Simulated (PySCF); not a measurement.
Telling isomers of C$_{5}$H$_{13}$OPSi apart by NMR

One averaged value for each set of equivalent atoms, gas phase, one computed conformer, non-relativistic Hamiltonian. Structure optimised with GFN2-xTB; shielding tensors at PBE0/pcSseg-1 (GIAO); PySCF 2.14.0 with density-fitted response routines.

Referencing at the same level of theory: TMS for ¹H and ¹³C. Splittings of carbon signals by F and P are missing where no couplings were computed. Where no couplings were computed, multiplicities follow the n + 1 count of equivalent neighbours, and m marks all less simple cases (inequivalent or close neighbours, rings, F or P nearby). Shifts are as computed. Against solution values, carbons near 30 ppm lie about +3 ppm off and those near 130 ppm about +5 ppm. Of 1211 compounds with measured shifts, 218 miss one by over three times the rms of a fit or turn the order of signals round; such compounds aren't used in these exercises.

(1) Tabulate the signals of `C[SiH2]P1CCOCC1`, `CC/C=C/CO[SiH2]P`, `C[Si@H]1CC[P@H](=O)CC1`, `[SiH3]CP1CCOCC1`, `CP1(=O)CC[SiH2]CC1` and their relative energies.

(2) What is the quickest way to tell C[SiH2]P1CCOCC1 from CP1(=O)CC[SiH2]CC1?

(3) What is the quickest way to tell CC/C=C/CO[SiH2]P from CP1(=O)CC[SiH2]CC1?

(4) What is the quickest way to tell C[Si@H]1CC[P@H](=O)CC1 from [SiH3]CP1CCOCC1?

Answers

(1) 
```json
{"SMILES": "C[SiH2]P1CCOCC1", "carbon types": "4×CH2 1×CH3", "δC": "72.2, 23.9, -9.0", "δH": "4.26 (m, 2H), 4.01 (m, 4H), 1.55 (m, 4H), 0.21 (m, 3H)", "E rel. (kcal/mol)": "26.5"}
{"SMILES": "CC/C=C/CO[SiH2]P", "carbon types": "2×CH 2×CH2 1×CH3", "δC": "143.1, 133.0, 71.5, 28.5, 11.9", "δH": "6.22 (m, 1H), 5.78 (m, 1H), 5.45 (m, 2H), 4.28 (d, 2H), 2.21 (m, 2H), 1.15 (t, 3H), 0.92 (m, 2H)", "E rel. (kcal/mol)": "30.2"}
{"SMILES": "C[Si@H]1CC[P@H](=O)CC1", "carbon types": "4×CH2 1×CH3", "δC": "29.7, 8.2, -4.7", "δH": "7.02 (m, 1H), 4.21 (m, 1H), 2.36 (m, 2H), 1.86 (m, 2H), 1.10 (m, 2H), 0.71 (m, 2H), -0.04 (d, 3H)", "E rel. (kcal/mol)": "1.4"}
{"SMILES": "[SiH3]CP1CCOCC1", "carbon types": "5×CH2", "δC": "70.6, 36.1, 14.3", "δH": "3.96 (m, 4H), 3.90 (m, 3H), 1.52 (m, 4H), 0.78 (m, 2H)", "E rel. (kcal/mol)": "36.8"}
{"SMILES": "CP1(=O)CC[SiH2]CC1", "carbon types": "4×CH2 1×CH3", "δC": "31.1, 20.3, 4.1", "δH": "4.11 (m, 1H), 3.99 (m, 1H), 2.07 (m, 2H), 1.78 (m, 2H), 1.30 (m, 2H), 1.18 (m, 3H), 1.00 (m, 2H)", "E rel. (kcal/mol)": "0.0"}
```

Energies are electronic energies at PBE0/pcSseg-1 on these geometries, without zero-point or thermal terms, each for the one conformer computed, which needn't be the lowest.

(2) Both give the same number of carbon signals, with the same numbers of each carbon type, so the positions decide. The first has an sp3 CH2 bonded to O at 72.2 ppm, the second a methyl carbon bonded to P (CH3) at 20.3 ppm. Their most deshielded carbons lie at 72.2 and 31.1 ppm.

(3) Count the carbon signals: 5 against 3. The first has an alkene CH at 143.1 ppm, the second an sp3 CH2 bonded to Si at 4.1 ppm. Their most deshielded carbons lie at 143.1 and 31.1 ppm. In the proton spectra the most deshielded non-exchanging signals are 6.22 (m, 1H) and 4.11 (m, 1H).

(4) Both give the same number of carbon signals, but DEPT or the intensities differ. The first has a methyl carbon bonded to Si (CH3) at -4.7 ppm, the second an sp3 CH2 bonded to O at 70.6 ppm. Their most deshielded carbons lie at 29.7 and 70.6 ppm. In the proton spectra the most deshielded non-exchanging signals are 7.02 (m, 1H) and 3.96 (m, 4H).

Time and hardware: 5 timed runs behind this (PBE0/pcSseg-1 NMR shielding; inputs of 21 atoms) took 39 s to 1.9 min of wall time each (median 44 s), on one thread of Arm Neoverse V1 or Intel Xeon at 2.5 GHz (where recorded). Some hosts were shared with other jobs, which can slow a run.
